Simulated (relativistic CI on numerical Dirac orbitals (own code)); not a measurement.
**Bh60+: q coefficients and field-shift factors**

These numbers are calculated, not measured: Dirac-Coulomb-Breit CI, KLI orbitals optimised for each configuration, derivatives by finite differences, unscaled Slater integrals, QED left out (own radial code, finite nucleus).

CI space (outside the closed core [Ar] 3d10): 4s2 4p6 4d10 4f, 4s2 4p6 4d9 4f2, 4s2 4p5 4d10 4f2, 4s2 4p6 4d10 5s, 4s2 4p6 4d10 5p, 4s 4p6 4d10 4f2, 4s2 4p6 4d9 4f 5s, 4s2 4p6 4d10 5d. Levels of other configurations are missing.

With x = (α/α₀)² − 1 an excitation energy changes as ω = ω₀ + qx; K = 2q/ω₀ is the relative enhancement. Terms are leading LS components, so labels can repeat. The field-shift factor is F = δν/δ⟨r²⟩ for the transition from the lowest level.

Lowest level 4s2 4p6 4d10 4f 2F°_5/2.

```
                  Level  ω₀ (cm⁻¹)  q (cm⁻¹)  F (GHz/fm²)
4s2 4p6 4d10 4f 2F°_7/2     292573    272800         71.8
 4s2 4p6 4d9 4f2 4F_5/2    2897954     30230          341
 4s2 4p6 4d9 4f2 4F_3/2    2901609     40730          342
 4s2 4p6 4d9 4f2 4G_7/2    2933568     32650          344
4s2 4p6 4d9 4f2 2K_13/2    2949381     18810          343
 4s2 4p6 4d9 4f2 4H_9/2    2970563     25020          343
 4s2 4p6 4d9 4f2 2D_5/2    2985764     34860          347
4s2 4p6 4d9 4f2 4I_11/2    2987936     22000          345
 4s2 4p6 4d9 4f2 4D_3/2    3023394     40300          349
 4s2 4p6 4d9 4f2 4G_7/2    3024440     29390          348
 4s2 4p6 4d9 4f2 4P_1/2    3049225     41560          345
 4s2 4p6 4d9 4f2 2H_9/2    3056498     27490          349
 4s2 4p6 4d9 4f2 2D_5/2    3169948     50710          357
 4s2 4p6 4d9 4f2 4F_7/2    3176729    299200          412
4s2 4p6 4d9 4f2 4K_15/2    3208721    289000          413
 4s2 4p6 4d9 4f2 4F_9/2    3210672    304100          415
 4s2 4p6 4d9 4f2 4F_5/2    3216573    303200          414
4s2 4p6 4d9 4f2 4H_11/2    3232783    295200          412
 4s2 4p6 4d9 4f2 2G_7/2    3238897    301300          416
4s2 4p6 4d9 4f2 4H_13/2    3245543    292000          414
 4s2 4p6 4d9 4f2 2H_9/2    3263951    295800          416
4s2 4p6 4d9 4f2 2L_17/2    3267680    290000          417
 4s2 4p6 4d9 4f2 4D_5/2    3268802    301500          416
```

At this charge energies of transitions that change n are usually good to better than 1 %, and those within a shell (Δn = 0) to a few per cent.

(1) Which transition from the lowest level has the largest |K|?

Answers

(1) 4s2 4p6 4d10 4f 2F°_7/2 at 292573 cm⁻¹, K = 1.86.
